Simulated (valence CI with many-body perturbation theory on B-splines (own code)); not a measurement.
**Lv33+: one-electron terms**

Level of theory: relativistic CI+MBPT: five valence electrons over a frozen Dirac-Fock core [Xe] 4f14 5d10, a basis of 7 s, 7 p, 7 d, 7 f, 4 g, 2 h functions for each j, with the one-electron correlation potential Σ1, the two-electron term Σ2, the three-electron term Σ3, Breit, model QED; selected CI, second order for the rest (own B-spline code, finite nucleus).

No measured spectrum was set against this ion. As an estimate, large intervals hold to a few tenths of a per cent, small ones and those within an open d or f shell to about a per cent. Among the levels kept, up to 1000 cm⁻¹ of a level comes from second order outside the variational space, and about a tenth of that is noise between levels of different J, which matters for small intervals. The start configuration was taken from a lighter ion of the sequence.

These are the spectroscopic orbitals of the CI (the correlating ones are not listed), shaped by the core and the other valence electrons. h is the expectation value of the core's Dirac-Fock operator, without the valence repulsion; Σ1 is computed up to l = 3 at one energy for each symmetry, that of its lowest orbital but kept below the first core excitation, so for empty shells it is not the orbital's own correlation shift; Breit and QED include the response of the core.

| Orbital | h (hartree) | Σ1 (cm⁻¹) | Breit (cm⁻¹) | QED (cm⁻¹) | ⟨r⟩ (bohr) |
| --- | --- | --- | --- | --- | --- |
| 6s1/2 | -41.114 | -28418 | 9403 | 6766 | 0.7322 |
| 7s1/2 | -26.431 | -9434 | 4696 | 3366 | 1.141 |
| 8s1/2 | -18.516 | -4616 | 2633 | 1923 | 1.637 |
| 6p1/2 | -38.964 | -30334 | 14208 | 1503 | 0.7517 |
| 7p1/2 | -25.29 | -9975 | 7240 | 768 | 1.171 |
| 8p1/2 | -17.833 | -4902 | 4034 | 447 | 1.679 |
| 6p3/2 | -34.406 | -21967 | 4808 | 1446 | 0.8598 |
| 7p3/2 | -22.93 | -8365 | 2663 | 804 | 1.296 |
| 8p3/2 | -16.429 | -4293 | 1958 | 483 | 1.826 |
| 6d3/2 | -31.187 | -17616 | 3965 | -268 | 0.9042 |
| 7d3/2 | -21.127 | -7482 | 2252 | -144 | 1.365 |
| 8d3/2 | -15.32 | -4068 | 1397 | -86.9 | 1.916 |
| 6d5/2 | -30.449 | -15883 | 2477 | -34.0 | 0.9291 |
| 7d5/2 | -20.723 | -6949 | 1430 | -14.1 | 1.394 |
| 8d5/2 | -15.072 | -3827 | 927 | -7.2 | 1.949 |
| 5f5/2 | -42.444 | -26102 | 2207 | -1106 | 0.5507 |
| 6f5/2 | -26.525 | -13039 | 1157 | -403 | 0.9880 |
| 5f7/2 | -41.999 | -24586 | 159 | -775 | 0.5593 |
| 6f7/2 | -26.314 | -12847 | 331 | -272 | 0.9974 |
| 5g7/2 | -33.276 |  | -1286 | -542 | 0.5894 |
| 5g9/2 | -33.202 |  | -2131 | -455 | 0.5928 |

Among the shells of the start configuration 5f3 6s2, Σ1 is largest in size for 6s1/2, where it is 0.31 % of h.

Lowest root of each symmetry, sizes in configuration state functions:

| J | Parity | Roots | Reference | Variational | Second order | Change by selected CI (cm⁻¹) | Change by second order (cm⁻¹) |
| --- | --- | --- | --- | --- | --- | --- | --- |
| 1/2 | even | 6 | 44 | 31999 | 751188 | -17190 | -36 |
| 3/2 | even | 11 | 82 | 31005 | 1548656 | -14065 | -142 |
| 5/2 | even | 14 | 106 | 29269 | 2120303 | -14425 | -301 |
| 7/2 | even | 14 | 113 | 28536 | 2470081 | -11599 | -316 |
| 9/2 | even | 14 | 107 | 28582 | 2585696 | -13114 | -349 |
| 11/2 | even | 12 | 87 | 28358 | 2535377 | -11201 | -296 |
| 13/2 | even | 10 | 64 | 28772 | 2226760 | -11366 | -280 |
| 15/2 | even | 7 | 43 | 29644 | 1858038 | -11677 | -180 |
| 17/2 | even | 5 | 25 | 31132 | 1452013 | -12482 | -93 |
| 19/2 | even | 3 | 10 | 30673 | 1134355 | -12067 | -45 |
| 21/2 | even | 2 | 3 | 24415 | 776875 | -12614 | -27 |
| 1/2 | odd | 7 | 49 | 27590 | 410986 | -11601 | -22 |
| 3/2 | odd | 14 | 94 | 27238 | 1404320 | -11381 | -148 |
| 5/2 | odd | 19 | 121 | 26891 | 1949390 | -12153 | -166 |
| 7/2 | odd | 19 | 132 | 25146 | 2118030 | -10725 | -284 |
| 9/2 | odd | 20 | 128 | 25711 | 2301054 | -11106 | -421 |
| 11/2 | odd | 18 | 111 | 24861 | 2138072 | -11157 | -387 |
| 13/2 | odd | 14 | 84 | 24656 | 1917153 | -10931 | -384 |
| 15/2 | odd | 10 | 62 | 25224 | 1111317 | -10610 | -229 |
| 17/2 | odd | 8 | 37 | 24190 | 903216 | -9691 | -121 |
| 19/2 | odd | 4 | 20 | 24216 | 680801 | -9804 | -34 |
| 21/2 | odd | 3 | 9 | 20505 | 494584 | -9590 | -14 |
| 23/2 | odd | 1 | 3 | 10043 | 331871 | -9465 | -14 |

Time and hardware: the calculation behind this took 40 min (wall time) on one thread of Arm Neoverse N1. The host was shared, so the time is rough.
